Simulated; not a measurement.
`C[SiH](N)C=N`, relaxed with RKS PBE0-D4/def2-TZVP in the Gaussian-basis code of the program from a PBE-D4/def2-SVP geometry. The force threshold is 0.005 eV/Å; the program also tests the step.

Total charge 0; spin multiplicity 1.

Start:

```xyz
13

C    -0.590    1.125    1.247
Si    0.386    0.420   -0.204
N    -0.755   -0.005   -1.470
C     1.197   -1.252    0.250
N     0.710   -2.385   -0.116
H     0.080    1.315    2.111
H    -1.373    0.411    1.571
H    -1.076    2.087    0.983
H     1.463    1.402   -0.612
H    -0.399   -0.174   -2.415
H    -1.622    0.536   -1.530
H     2.123   -1.283    0.875
H    -0.144   -2.197   -0.689
```

```csv
step,energy (eV),largest force (eV/Å),largest move (Å)
1,-13055.5032,1.128,0.000
2,-13055.5646,0.310,0.041
3,-13055.5680,0.308,0.065
4,-13055.5757,0.122,0.037
5,-13055.5769,0.060,0.009
6,-13055.5783,0.061,0.022
7,-13055.5787,0.057,0.014
8,-13055.5793,0.055,0.042
9,-13055.5798,0.051,0.048
10,-13055.5799,0.085,0.020
11,-13055.5800,0.082,0.023
12,-13055.5802,0.024,0.007
13,-13055.5803,0.015,0.011
14,-13055.5803,0.014,0.003
15,-13055.5804,0.015,0.010
16,-13055.5804,0.019,0.018
17,-13055.5804,0.014,0.009
18 (rejected),-13055.5804,0.012,0.014
19 (rejected),-13055.5804,0.013,0.007
20,-13055.5805,0.006,0.003
21,-13055.5805,0.009,0.013
22,-13055.5805,0.006,0.003
23,-13055.5805,0.005,0.001
24,-13055.5805,0.002,0.004
```

End:

```xyz
13

C    -0.567    1.140    1.228
Si    0.360    0.399   -0.210
N    -0.745    0.055   -1.483
C     1.156   -1.244    0.294
N     0.770   -2.376   -0.136
H     0.098    1.269    2.086
H    -1.386    0.486    1.538
H    -0.979    2.119    0.974
H     1.459    1.311   -0.646
H    -0.446   -0.007   -2.441
H    -1.705    0.350   -1.418
H     1.998   -1.259    0.999
H    -0.015   -2.243   -0.784
```

Run time 71 s (4 threads of an Arm Neoverse V2 on a shared host); peak host memory 0.55 GiB.
